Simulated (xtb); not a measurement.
H6NSi2, charge -1, singlet, at a GFN2-xTB geometry (a state made from the parent by changing its charge); GFN1-xTB in xtb.

Here is a job for xtb.
```
$ xtb mol.xyz --gfn 1 --chrg -1 --json

# file mol.xyz
9

Si     1.53872972    -0.17008738     0.14129565
N     -0.00530870    -0.21121775    -0.48263401
Si    -1.53718298     0.23162761    -0.00067579
H      2.46243016    -0.79758725    -0.84774160
H      2.15455510     1.17085418     0.42492923
H      1.81545618    -0.90256635     1.42366662
H     -2.13681352    -0.46496800     1.18802558
H     -2.48402404    -0.06157075    -1.11544034
H     -1.79609733     1.67279906     0.33632047
```

Predict the main parts of the log of this xtb run.


```
   ID    Z sym.   atoms
    1   14 Si     1, 3
    2    7 N      2
    3    1 H      4-9

           -------------------------------------------------
          |                Calculation Setup                |
           -------------------------------------------------

           -------------------------------------------------
          |                 G F N 1 - x T B                 |
           -------------------------------------------------

          ...................................................
          :                      SETUP                      :
          :.................................................:
          :  # basis functions                  36          :
          :  # atomic orbitals                  34          :
          :  # shells                           20          :
          :  # electrons                        20          :
          :  # halogen bonds                     0          :
          :  max. iterations                   250          :
          :  Hamiltonian                  GFN1-xTB          :
          :  restarted?                      false          :
          :  GBSA solvation                  false          :
          :  PC potential                    false          :
          :  electronic temp.          300.0000000     K    :
          :  accuracy                    1.0000000          :
          :  -> integral cutoff          0.2500000E+02      :
          :  -> integral neglect         0.1000000E-07      :
          :  -> SCF convergence          0.1000000E-05 Eh   :
          :  -> wf. convergence          0.2000000E-04 e    :
          :  Broyden damping             0.4000000          :
          :  net charge                         -1          :
          :  unpaired electrons                  0          :
          ...................................................

 iter      E             dE          RMSdq      gap      omega  full diag
   1    -10.5043662 -0.105044E+02  0.637E+00    5.62       0.0  T
   2    -10.5376853 -0.333191E-01  0.390E+00    6.42       1.0  T
   3    -10.5366557  0.102961E-02  0.125E+00    5.98       1.0  T
   4    -10.5409391 -0.428337E-02  0.129E-01    6.21       1.0  T
   5    -10.5410045 -0.654477E-04  0.761E-03    6.22       4.4  T
   6    -10.5410047 -0.126894E-06  0.164E-03    6.22      20.3  T
   7    -10.5410047 -0.965676E-08  0.182E-04    6.22     183.4  T
   8    -10.5410047 -0.903242E-10  0.564E-05    6.22     591.2  T

[...]
         :: total energy             -10.456916176669 Eh    ::
[...]
        20                          0.1241000               3.3769
        21                          0.1286931               3.5019
       ...                                ...                  ...
        34                          1.7353723              47.2219
      -------------------------------------------------------------
                  HL-Gap            0.2285276 Eh            6.2186 eV
             Fermi-level           -0.0986984 Eh           -2.6857 eV

  Mulliken/CM5 charges         n(s)   n(p)   n(d)
     1Si    0.10312 -0.08349   1.140  2.021  0.736
     2N    -0.44751 -0.55495   1.472  3.975  0.000
     3Si    0.10312 -0.08349   1.140  2.021  0.736
     4H    -0.12703 -0.04478   1.127  0.000  0.000
     5H    -0.12621 -0.04716   1.126  0.000  0.000
     6H    -0.12613 -0.04710   1.126  0.000  0.000
     7H    -0.12621 -0.04716   1.126  0.000  0.000
     8H    -0.12703 -0.04478   1.127  0.000  0.000
     9H    -0.12613 -0.04710   1.126  0.000  0.000

Wiberg/Mayer (AO) data.
largest (>0.10) Wiberg bond orders for each atom

 ---------------------------------------------------------------------------
     #   Z sym  total        # sym  WBO       # sym  WBO       # sym  WBO
 ---------------------------------------------------------------------------
     1  14 Si   4.711 --     2 N    1.647     4 H    0.946     5 H    0.941
                             6 H    0.941     3 Si   0.228
     2   7 N    3.379 --     3 Si   1.647     1 Si   1.647
     3  14 Si   4.711 --     2 N    1.647     8 H    0.946     7 H    0.941
                             9 H    0.941     1 Si   0.228
     4   1 H    0.985 --     1 Si   0.946
     5   1 H    0.983 --     1 Si   0.941
     6   1 H    0.982 --     1 Si   0.941
     7   1 H    0.983 --     3 Si   0.941
     8   1 H    0.985 --     3 Si   0.946
     9   1 H    0.982 --     3 Si   0.941
 ---------------------------------------------------------------------------

Topologies differ in total number of bonds
Writing topology from bond orders to xtbtopo.mol

 dipole moment from electron density (au)
     X       Y       Z
   0.0045   0.1772   0.4050  total (Debye):    1.124

           -------------------------------------------------
          | TOTAL ENERGY              -10.456916176669 Eh   |
          | GRADIENT NORM               0.048691555327 Eh/α |
          | HOMO-LUMO GAP               6.218551753074 eV   |
           -------------------------------------------------

normal termination of xtb
```
